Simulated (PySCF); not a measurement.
# Vertical ionisation of several complexes

Computed with PySCF 2.14.0, PBE0, def2-SVP on the ligands and scalar-relativistic core potentials on the metal (def2; Stuttgart 1997 for actinides; CRENBL for Ra), no spin-orbit coupling, vacuum. One electron is taken off at the relaxed geometry; the lower of the one or two spin states computed is given. Charges are Mulliken's.

The compounds:

```json
{"compound": "La(CN)3", "state": "singlet", "point group": "C3v", "M–first ligand (Å)": "2.482"}
{"compound": "TlF3", "state": "singlet", "point group": "C2v", "M–first ligand (Å)": "2.012"}
{"compound": "TlH3(H2O)", "state": "singlet", "point group": "Cs", "M–first ligand (Å)": "1.749"}
{"compound": "Th(NH2)4", "state": "singlet", "point group": "S4", "M–first ligand (Å)": "2.271"}
{"compound": "Ra(OCH3)2", "state": "singlet", "point group": "Cs", "M–first ligand (Å)": "2.358"}
{"compound": "Tl(SH)3", "state": "singlet", "point group": "C3h", "M–first ligand (Å)": "2.461"}
```

**Question.** Order them by vertical ionisation energy, lowest first.
A. TlH3(H2O)
B. La(CN)3
C. TlF3
D. Th(NH2)4
E. Ra(OCH3)2
F. Tl(SH)3

**Answer.** E (7.32 eV), D (8.10 eV), F (9.27 eV), A (9.60 eV), B (11.31 eV), C (13.04 eV).

**Question.** What are the other results?

**Answer.** 
```tsv
compound	ionisation energy (eV)	−ε(HOMO) (eV)	state after	change of charge on M (e)	spin on M after (e)
La(CN)3	11.31	9.58	doublet	0.22	0.00
TlF3	13.04	10.59	doublet	0.30	-0.11
TlH3(H2O)	9.60	7.37	doublet	0.31	0.17
Th(NH2)4	8.10	6.41	doublet	0.26	-0.14
Ra(OCH3)2	7.32	5.60	doublet	0.28	-0.04
Tl(SH)3	9.27	7.41	doublet	0.08	-0.08
```

One start shape was tried for each compound. Distances are means of the shortest metal–ligand contacts. Open shells may have lower solutions than those found. Not shown here to be minima: Ra(OCH3)2.

Timing: 18 timed runs behind this (inputs of 4 to 13 atoms) took 1 s to 3.7 min of wall time each (median 16 s), on 2 to 4 threads of Arm Neoverse V2 or Intel Xeon at 2.5 GHz (Skylake/Cascade Lake). The hosts were shared with other jobs.
